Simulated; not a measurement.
Computed with an electronic-structure code on PBE0-D4/def2-TZVP structures; ΔE is electronic, products minus reactants. CBS: MP2 limit from def2 TZ/QZ plus the TZ coupled-cluster correction, frozen cores. Each species was taken in one conformer, which may not be the lowest.

Reaction (ligand exchange at the Si–C bond): `F[SiH](F)/C=C\[SiH3]` + `NC(N)S` → `NC(S)N[SiH3]` + `C=C[SiH](F)F`

Is it downhill or uphill in electronic energy at CCSD(T)/CBS, and by how much? (Estimate.)

Computed: Downhill: ΔE = -14.3 kcal/mol.

What do these levels give: MP2/def2-TZVPP, CCSD/def2-TZVPP, CCSD(T)/def2-TZVPP, HF/def2-QZVPP, MP2/def2-QZVPP, CCSD/CBS(def2)? (An estimate is asked.)

The calculation gave: MP2/def2-TZVPP -15.2, CCSD/def2-TZVPP -14.7, CCSD(T)/def2-TZVPP -14.4, HF/def2-QZVPP -16.7, MP2/def2-QZVPP -15.2, CCSD/CBS(def2) -14.7 kcal/mol.

Largest T1 diagnostic among the species: 0.012.

From PBE to PBE0 (25 % exact exchange), in def2-TZVPP and without D4, ΔE moves by −0.9 kcal/mol. In def2-TZVPP, CCSD(T) changes the Hartree–Fock value by +2.2 kcal/mol (the triples alone add +0.4 kcal/mol) and MP2 changes it by +1.3 kcal/mol.

Wall-clock times of runs on species here: PBE0-D4/def2-TZVP vibrational analysis (3 runs), 2.5 to 4.2 min each. They ran on 2 to 4 threads of Arm Neoverse V1 (where recorded). Some shared hosts; development build.
